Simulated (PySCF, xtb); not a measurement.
C2H8FNSi2, SMILES [C@H](F)(/N=C\[SiH3])[SiH3]. One conformer was computed; it need not be the lowest.

Harmonic wavenumbers (cm⁻¹) from GFN2-xTB in xtb 6.7.1 at its own minimum, in rising order: 53, 100, 133, 165, 191, 237, 314, 407, 515, 537, 549, 566, 648, 685, 733, 744, 762, 767, 777, 805, 812, 823, 869, 1059, 1130, 1261, 1318, 1702, 2231, 2275, 2287, 2298, 2304, 2313, 2915, 2967.

What does B3LYP-D3(BJ)/def2-SVP (PySCF) give at its own minimum? (Estimate from the structure and the level; the computed values follow.)

54, 146, 149, 190, 208, 250, 332, 436, 537, 593, 614, 639, 644, 781, 794, 902, 906, 912, 938, 952, 957, 967, 970, 1063, 1201, 1319, 1368, 1710, 2211, 2236, 2239, 2245, 2250, 2256, 3045, 3053. Paired by order, the mean absolute difference is 66 cm⁻¹ and the zero-point energies are 54.7 and 57.3 kcal/mol.
